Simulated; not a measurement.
Values are calculated unless marked as measured or tabulated.
Q: Hs4+, 104 electrons, occupied as [Xe] 4f14 5d10 5f14 6s1.5 6p6 6d4 6f0.5 (fractional occupations, a model configuration). Code: a radial shooting solver on a logarithmic mesh with Libxc functionals. Model: scalar-relativistic Kohn-Sham, exchange-only LDA, spin-unpolarised, spherical densities, point nucleus. Some entries of the table are withheld. Estimate them.

orbital,occ.,eigenvalue (Ry),<r^2> (bohr^2),r(max) (bohr)
1s,2,-12868.02,0.0001582,0.005750
2s,2,-2576.180,0.002315,0.03665
2p,6,-1974.441,0.002342,0.03348
3s,2,-685.0983,0.01502,0.1056
3p,6,(1),0.01765,0.1134
3d,10,-420.7278,0.01499,0.09360
4s,2,-193.6072,0.06738,0.2341
4p,6,-141.5102,0.08410,0.2599
4d,10,-102.2115,0.09067,0.2625
4f,14,-64.56996,0.08295,0.2218
5s,2,-50.64839,0.2638,0.4690
5p,6,-33.49358,0.3519,0.5346
5d,10,-19.44755,0.4593,0.5904
6s,1.5,-11.15428,1.147,0.9472
6p,6,-6.75678,1.787,1.151
5f,14,-6.56124,0.7411,0.6694
6d,4,(2),3.379,1.499
7s,0,-3.21602,5.684,2.095
7p,0,-2.24219,9.240,2.682
7d,0,-1.41650,17.62,3.767
6f,0.5,-1.35033,12.21,2.829
7f,0,-0.78706,45.34,6.406

A: 
(1) 3p eigenvalue (Ry): -523.9688
(2) 6d eigenvalue (Ry): -3.37001

The run behind this took 0.3 s of wall time on one thread (processor not recorded).
